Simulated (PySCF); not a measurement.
The aim was a calculation of H2N (SMILES [NH2-]), charge -1, singlet, at a GFN2-xTB geometry (in this run its highest filled SCF level lies above zero, so its values depend strongly on the basis, on diffuse functions most of all) with SVWN5/6-31G** in PySCF.

PySCF was given this input:
```python
from pyscf import gto, scf, dft

mol = gto.M(
    atom='''
N 
H  1 1.052170
H  1 1.052170 2 100.908902
''',
    basis='6-31g**',
    charge=-1,
    verbose=3,
)

mf = dft.RKS(mol)
mf.xc = 'lda,vwn'
mf.disp = 'd3-bj'
mf.kernel()
```

The log (banner, timings and long lists left out):

```
Traceback (most recent call last):
  File "input.py", line 17, in <module>
    mf.kernel()
  File "<string>", line 2, in kernel
  File "site-packages/pyscf/scf/hf.py", line 2099, in scf
  File "site-packages/pyscf/scf/hf.py", line 133, in kernel
  File "site-packages/pyscf/scf/hf.py", line 311, in energy_tot
  File "site-packages/pyscf/scf/dispersion.py", line 256, in check_disp
ValueError: Unknown dispersion version d3-bj.
```

Task: What went wrong, and how is it mended?

Result: The dispersion key is misspelt. The run stops with an error: `ValueError: Unknown dispersion version d3-bj.`. Mend: drop it, as the mended run does. The valid spelling is d3bj, but it needs a functional with fitted D3(BJ) parameters, and SVWN5 has no standard set.
```diff
 mf.xc = 'lda,vwn'
-mf.disp = 'd3-bj'
 mf.kernel()
```
The mended run converges to -55.36446 Eh.
